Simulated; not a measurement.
Reactions of AlClH4OSi, SMILES `[OH][Al]([SiH3])[Cl]`.

Program: an electronic-structure code. Geometries: PBE0-D4/def2-TZVP. ΔE: electronic, gas phase. CBS: MP2 limit from def2 TZ/QZ plus the TZ coupled-cluster correction, frozen cores. This one scheme is used for every species. For Ga outer-core shells are correlated without core-valence functions, which leaves a few kJ/mol of doubt a bond. Scalar relativity is left out up to krypton. Each species was taken in one conformer, which may not be the lowest.

Q: Order these by ΔE at CCSD(T)/CBS, lowest first. (Estimate.)
A. `[OH][Al]([SiH3])[Cl]` + `Cc1cccc2ccccc12` → `[CH3][Al]([SiH3])[Cl]` + `Oc1cccc2ccccc12`
B. `[OH][Al]([SiH3])[Cl]` + `C=N` → `C=[N][Al]([OH])[SiH3]` + HCl
C. `[OH][Al]([SiH3])[Cl]` + HCl → `[SiH3][Al]([Cl])[Cl]` + H₂O
D. `[OH][Al]([SiH3])[Cl]` → `O[SiH2][AlH][Cl]`
E. `[OH][Al]([SiH3])[Cl]` + `[F][AlH][CH](F)[SiH3]` → `F[CH]([SiH3])[AlH][SiH3]` + `[OH][Al]([F])[Cl]`
F. `[OH][Al]([SiH3])[Cl]` + `OBS` → `[SiH3]OBS` + `[OH][AlH][Cl]`
G. `[OH][Al]([SiH3])[Cl]` + H–F → `[OH][Al]([F])[Cl]` + SiH₄
H. `[OH][Al]([SiH3])[Cl]` + `FC(F)(F)C1=CC(C(F)(F)F)=[O+][Ga-]([F])([Cl])[O]1` → `[OH][Al-]1([Cl])[O]C(C(F)(F)F)=CC(C(F)(F)F)=[O+]1` + `[F][Ga]([SiH3])[Cl]`

A: G (-164.6 kJ/mol), H (-117.5 kJ/mol), F (-74.0 kJ/mol), C (-25.1 kJ/mol), E (+19.3 kJ/mol), D (+75.4 kJ/mol), B (+98.8 kJ/mol), A (+176.2 kJ/mol).

Largest T1 diagnostic: 0.015, for `FC(F)(F)C1=CC(C(F)(F)F)=[O+][Ga-]([F])([Cl])[O]1`.

Wall times of runs on species here (2 to 21 atoms): PBE0-D4/def2-TZVP relaxation (21 runs), 0.65 s to 2.2 min each on 2 to 11 threads, plus one NVIDIA H100 GPU for 4 of the runs; PBE0-D4/def2-TZVP vibrational analysis (14 runs), 0.8 s to 3.5 min each on 2 to 4 threads. They ran on various AMD EPYC, Arm Neoverse and Intel Xeon processors (where recorded). Some hosts and some GPUs were shared with other jobs. The program was a development build.
